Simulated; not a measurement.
All-electron atom: the neptunium ion Np68+ in [Ar] 3d6 4s1 (not the ground configuration). All-electron calculation, scalar-relativistic Kohn-Sham, PBE, spin-unpolarised, spherical densities, finite nucleus; Fermi nuclear charge, rms radius 5.7436 fm. Program: a radial shooting solver on a logarithmic mesh with Libxc functionals.

Normalised radial functions P(r) = r R(r), r in bohr:

```
   r/bohr * 4d (the largest magnitude, 2.09, reaches the edge; | marks zero)
 0.001088                             *
 0.001384                             *
 0.001745                             *
   0.0022                             *
 0.002797                             *
 0.003528                             *
 0.004485                             *
 0.005656                             *
 0.007132                             *
 0.009067                             *
  0.01143                             |*
  0.01454                             |*
  0.01833                             | *
  0.02312                             |  *
  0.02939                             |    *
  0.03706                             |       *
  0.04712                             |           *
  0.05942                             |               *
  0.07494                             |                  *
  0.09526                             |                 *
   0.1201                             |          *
   0.1527                           * |
   0.1926            *                |
   0.2429  *                          |
   0.3088  *                          |
   0.3894           *                 |
    0.495                      *      |
   0.6243                           * |
   0.7873                             *
```

4d (empty): eigenvalue -4399.4 eV, 1 radial node at r = 0.149 bohr, <r> = 0.275 bohr, 90 % of the charge inside 0.398 bohr.

Timing: the calculation behind this took 0.12 s of wall time on one thread (processor not recorded).
